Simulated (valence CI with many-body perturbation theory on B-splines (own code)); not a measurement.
# E1 line list for Db XCIII

Level of theory: configuration interaction combined with many-body perturbation theory (CI+MBPT): three valence electrons over a frozen Dirac-Fock core [Ne], a basis of 11 s, 11 p, 9 d, 7 f, 5 g, 2 h, 1 i functions for each j, with the one-electron correlation potential Σ1 (screened to all orders), the two-electron term Σ2, the three-electron term Σ3, Breit, model QED; selected single and double excitations, second order for the rest (own B-spline code, finite nucleus).

The last digits are not significant, and no measured levels were compared; by estimate large intervals hold to a few tenths of a per cent, small ones and those within an open d or f shell to about a per cent.

Lines 201 to 250 of 277 in falling wavelength, among levels below 5815.4 eV, chosen from the strongest by gf and those to the six lowest levels. Wavelengths and rates use the calculated energies. Electric multipoles are in the length gauge, E1 and E2 with the static RPA response of the core. Weak lines are less certain than strong ones. Lines between different terms over intervals too small for the method are left out, as are lines whose strength nearly cancels. The highest levels of a list are the least certain.

Levels are named by their leading jj configuration (3d3/2^4 stands for four electrons in 3d with j = 3/2), which in mixed levels can hold well under half, so a name can repeat and another be missing. Letters in brackets count levels of one name in rising energy.

```tsv
λ vac (Å)	Upper	Lower	A (s⁻¹)	S (a.u.)
4.984	(3s^2 3d3/2) J=3/2	(3s^2 3p1/2) J=1/2	1.33e+14	3.26e-02
4.980	(3s 3d3/2 3d5/2) J=1/2	(3s 3p1/2 3d5/2) J=3/2	1.12e+14	1.37e-02
4.980	(3s 3p3/2 3d3/2) J=5/2 [b]	(3s 3p1/2 3p3/2) J=3/2 [a]	1.15e+13	4.20e-03
4.980	(3s 3d3/2^2) J=1/2	(3s 3p1/2 3d3/2) J=1/2	8.37e+13	1.02e-02
4.966	(3s 3p3/2 3d3/2) J=5/2 [c]	(3s 3p1/2 3p3/2) J=3/2 [b]	1.15e+13	4.17e-03
4.956	(3s 3p3/2 3d3/2) J=3/2 [b]	(3s 3p1/2 3p3/2) J=5/2	8.11e+09	1.95e-06
4.949	(3s 3d3/2^2) J=5/2	(3p1/2^2 3p3/2) J=3/2	4.49e+12	1.61e-03
4.942	(3s 3d3/2 3d5/2) J=5/2 [b]	(3s 3p1/2 3d5/2) J=5/2 [a]	9.60e+12	3.43e-03
4.941	(3s 3d3/2^2) J=5/2	(3s 3p1/2 3d3/2) J=5/2	4.53e+13	1.62e-02
4.936	(3s 3p3/2 3d3/2) J=1/2 [b]	(3s 3p1/2 3p3/2) J=3/2 [b]	6.14e+11	7.29e-05
4.923	(3s 3p3/2 3d3/2) J=5/2 [c]	(3s 3p1/2 3p3/2) J=5/2	2.23e+13	7.86e-03
4.920	(3p1/2 3p3/2 3d3/2) J=3/2 [b]	(3s 3p1/2 3d3/2) J=3/2 [a]	1.13e+13	2.65e-03
4.898	(3s 3p3/2 3d3/2) J=3/2 [b]	(3s 3p1/2 3p3/2) J=3/2 [a]	3.55e+12	8.22e-04
4.878	(3s 3d3/2^2) J=5/2	(3s 3p1/2 3d3/2) J=3/2 [a]	2.48e+12	8.54e-04
4.866	(3s 3p3/2 3d3/2) J=5/2 [c]	(3s 3p1/2 3p3/2) J=3/2 [a]	1.22e+12	4.16e-04
4.838	(3s 3p3/2 3d3/2) J=1/2 [b]	(3s 3p1/2 3p3/2) J=3/2 [a]	6.88e+10	7.69e-06
4.385	(3s 3p3/2 3d5/2) J=5/2 [a]	(3s 3p1/2 3p3/2) J=3/2 [b]	2.19e+11	5.46e-05
4.354	(3s 3p3/2 3d5/2) J=3/2 [a]	(3s 3p1/2 3p3/2) J=3/2 [b]	4.52e+11	7.37e-05
4.352	(3s 3p3/2 3d5/2) J=5/2 [a]	(3s 3p1/2 3p3/2) J=5/2	6.14e+11	1.50e-04
4.335	(3s 3p3/2 3d5/2) J=7/2 [a]	(3s 3p1/2 3p3/2) J=5/2	3.66e+11	1.18e-04
4.322	(3s 3p3/2 3d5/2) J=3/2 [a]	(3s 3p1/2 3p3/2) J=5/2	7.31e+09	1.16e-06
4.321	(3s 3p1/2 3d5/2) J=3/2	(3s 3p1/2^2) J=1/2	1.56e+12	2.49e-04
4.307	(3s 3p3/2 3d5/2) J=5/2 [a]	(3s 3p1/2 3p3/2) J=3/2 [a]	4.85e+09	1.15e-06
4.301	(3s 3p3/2 3d5/2) J=1/2	(3s 3p1/2 3p3/2) J=3/2 [b]	3.76e+11	2.95e-05
4.285	(3s 3p3/2 3d5/2) J=7/2 [b]	(3s 3p1/2 3p3/2) J=5/2	4.63e+11	1.44e-04
4.277	(3s 3p3/2 3d5/2) J=3/2 [a]	(3s 3p1/2 3p3/2) J=3/2 [a]	2.27e+11	3.51e-05
4.274	(3s 3p3/2 3d5/2) J=3/2 [b]	(3s 3p1/2 3p3/2) J=3/2 [b]	2.11e+08	3.25e-08
4.270	(3s 3p3/2 3d5/2) J=5/2 [b]	(3s 3p1/2 3p3/2) J=3/2 [b]	3.40e+11	7.85e-05
4.242	(3s 3p3/2 3d5/2) J=3/2 [b]	(3s 3p1/2 3p3/2) J=5/2	3.21e+11	4.84e-05
4.239	(3s 3p3/2 3d5/2) J=5/2 [b]	(3s 3p1/2 3p3/2) J=5/2	1.20e+11	2.71e-05
4.226	(3s 3p3/2 3d5/2) J=1/2	(3s 3p1/2 3p3/2) J=3/2 [a]	4.33e+08	3.22e-08
4.200	(3s 3p3/2 3d5/2) J=3/2 [b]	(3s 3p1/2 3p3/2) J=3/2 [a]	7.97e+09	1.17e-06
4.196	(3s 3p3/2 3d5/2) J=5/2 [b]	(3s 3p1/2 3p3/2) J=3/2 [a]	8.04e+10	1.76e-05
4.130	(3p1/2 3p3/2 3d3/2) J=5/2 [a]	(3s^2 3p3/2) J=3/2	1.16e+10	2.43e-06
4.109	(3p1/2 3p3/2 3d3/2) J=3/2 [a]	(3s^2 3p3/2) J=3/2	4.10e+08	5.62e-08
4.091	(3p1/2 3d3/2^2) J=5/2	(3s 3p1/2 3p3/2) J=3/2 [b]	4.06e+10	8.24e-06
4.064	(3p1/2^2 3d3/2) J=3/2	(3s^2 3p1/2) J=1/2	1.90e+10	2.51e-06
4.062	(3p1/2 3d3/2^2) J=5/2	(3s 3p1/2 3p3/2) J=5/2	9.26e+09	1.84e-06
4.054	(3s 3d3/2^2) J=3/2	(3s^2 3p3/2) J=3/2	3.00e+09	3.95e-07
4.046	(3p1/2 3p3/2 3d3/2) J=5/2 [b]	(3s^2 3p3/2) J=3/2	4.68e+10	9.19e-06
4.037	(3p1/2 3p3/2 3d3/2) J=1/2 [b]	(3s^2 3p3/2) J=3/2	7.72e+09	5.01e-07
4.023	(3p1/2 3d3/2^2) J=5/2	(3s 3p1/2 3p3/2) J=3/2 [a]	5.81e+09	1.12e-06
4.003	(3p1/2 3p3/2 3d3/2) J=3/2 [b]	(3s^2 3p3/2) J=3/2	1.01e+10	1.28e-06
3.995	(3p1/2 3d3/2^2) J=1/2	(3s 3p1/2 3p3/2) J=3/2 [b]	4.57e+09	2.87e-07
3.992	(3p1/2 3d3/2^2) J=3/2	(3s 3p1/2 3p3/2) J=3/2 [b]	2.62e+10	3.29e-06
3.976	(3s 3d3/2^2) J=5/2	(3s^2 3p3/2) J=3/2	1.93e+10	3.59e-06
3.965	(3p1/2 3d3/2^2) J=3/2	(3s 3p1/2 3p3/2) J=5/2	8.21e+08	1.01e-07
3.941	(3s 3d3/2^2) J=1/2	(3s^2 3p3/2) J=3/2	2.89e+08	1.75e-08
3.927	(3p1/2 3d3/2^2) J=3/2	(3s 3p1/2 3p3/2) J=3/2 [a]	1.64e+09	1.96e-07
3.595	(3p1/2 3p3/2 3d5/2) J=5/2 [a]	(3s^2 3p3/2) J=3/2	6.58e+08	9.06e-08
```

Timing: the calculation behind this took 76 s (wall time) on one thread of Arm Neoverse V2. The host was shared, so the time is rough.
